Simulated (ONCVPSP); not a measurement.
**Scattering properties, ONCV potential for Mn (Z = 25)**

ONCVPSP 4.0.1 input, shortened (lines: element, Z, core and valence counts, functional; n l f; lmax; l rc ep ncon nbas qcut; lloc lpopt rc5 dvloc0; l nproj debl; icmod fcfact rcfact), PBE, scalar-relativistic:

```
  Mn 25.00    5    2        4      upf
    1    0    2.00
    2    0    2.00
    2    1    6.00
    3    0    2.00
    3    1    6.00
    3    2    6.00
    4    0    1.00
    2
    0    2.70    0.00    3    7    2.00
    1    2.80    0.19    4    7    3.20
    2    1.75    0.00    4    8    8.20
    4    5    1.45    1.00
    0    2    1.50
    1    2    2.50
    2    2    3.00
    3    5.25    1.10
```

In the p channel the program set the typed energies aside and used 0.050, 2.550 Ha.

The phase is arctan(r·R′/R) of the radial function R(r), unwrapped; energies in Ha, scanned from -2 to 5 Ha. A pole is an energy at which the radial function vanishes at the test radius. The pseudo phase is shifted by a multiple of π to meet the all-electron one at the reference energy, and phase errors are pseudo minus all-electron; the curves can meet again beyond the range given. Levels narrower than the energy grid can be missing from the lists of poles.

| channel | radius (bohr) | reference energy (Ha) | poles, all-electron | poles, pseudo | unbroken range about the reference energy with phases within 0.05 rad | phase error 1 Ha above the reference energy (rad) |
| --- | --- | --- | --- | --- | --- | --- |
| s | 2.74 | -0.15 | 0.72, 4.42 | 0.72, 4.49 | below 1.9 | -0.002 |
| p | 2.84 | 0.05 | -1.84, 1.04, 4.44 | 1.03, 3.75 | -1.8 to 3.6 | -0.004 |
| d | 1.78 | -0.12 | 0.29 | 0.29 | the whole range | +0.002 |

Note: no bound ghost flagged; GHOST(+) flagged for s at 37.2 eV, p at 103.9 eV.

Phases in the p channel:

| E (Ha) | all-electron | pseudo |
| --- | --- | --- |
| -1.98 | 1.326 | -1.798 |
| -1.62 | -1.819 | -1.830 |
| -1.26 | -1.874 | -1.880 |
| -0.90 | -1.963 | -1.967 |
| -0.54 | -2.159 | -2.163 |
| -0.18 | -2.845 | -2.848 |
| 0.18 | -4.120 | -4.120 |
| 0.54 | -4.518 | -4.520 |
| 0.90 | -4.670 | -4.674 |
| 1.26 | -4.771 | -4.776 |
| 1.62 | -4.879 | -4.886 |
| 1.98 | -5.090 | -5.101 |
| 2.34 | -6.081 | -6.094 |
| 2.70 | -7.392 | -7.394 |
| 3.06 | -7.641 | -7.652 |
| 3.42 | -7.735 | -7.761 |
| 3.78 | -7.789 | -7.869 |
| 4.14 | -7.827 | -10.594 |
| 4.50 | -7.859 | -10.904 |
| 4.86 | -7.891 | -10.956 |

Timing: the ONCVPSP run behind this took 3.5 s of wall time on one thread (processor not recorded). Launch command: `oncvpsp.x < Mn.dat > Mn.out`.
